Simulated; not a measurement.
Question: Species: neutral francium. Configuration: [Rn] 6d1 (not the ground configuration). Calculated with a radial shooting solver on a logarithmic mesh with Libxc functionals: scalar-relativistic Kohn-Sham, r2SCAN, spin-polarised, spherical densities, finite nucleus; open shells are filled with parallel spins first (spin-orbit coupling, left out, can overturn this in heavy ions); meta-GGA in the generalised Kohn-Sham scheme; Fermi nuclear charge, rms radius 5.6951 fm. Some entries of the table are withheld. Estimate them.

orbital  occ.  eigenvalue (hartree)  <r> (bohr)
1s down     1             -3727.449     0.01480
1s up       1             -3727.449     0.01480
2s up       1             -683.1761     0.06221
2s down     1             -683.1760     0.06221
2p up       3             -577.6140     0.05719
2p down     3             -577.6140     0.05719
3s down     1             -169.0393      0.1604
3s up       1             -169.0393      0.1604
3p up       3             -139.1703      0.1634
3p down     3             -139.1703      0.1634
3d up       5             -110.8990      0.1484
3d down     5             -110.8990      0.1484
4s up       1             -41.21416      0.3501
4s down     1             -41.21414      0.3501
4p up       3             -31.39910      0.3747
4p down     3             -31.39910      0.3747
4d up       5             -20.69514      0.3912
4d down     5             -20.69513      0.3912
4f up       7              -9.09682      0.3973
4f down     7              -9.09679      0.3973
5s up       1              -8.31488      0.7520
5s down     1              -8.31464      0.7520
5p up       3              -5.42097      0.8483
5p down     3              -5.42073      0.8484
5d up       5              -2.19416       1.034
5d down     5              -2.19411       1.034
6s up       1              -1.10276       1.777
6s down     1              -1.10258       1.775
6p up       3              -0.49514       2.255
6p down     3              -0.49147       2.240
6d up       1                   (1)       7.451

Answer: 
(1) 6d up eigenvalue (hartree): -0.02328

Run time: the calculation behind this needed 0.3 s of wall time on one thread (processor not recorded).
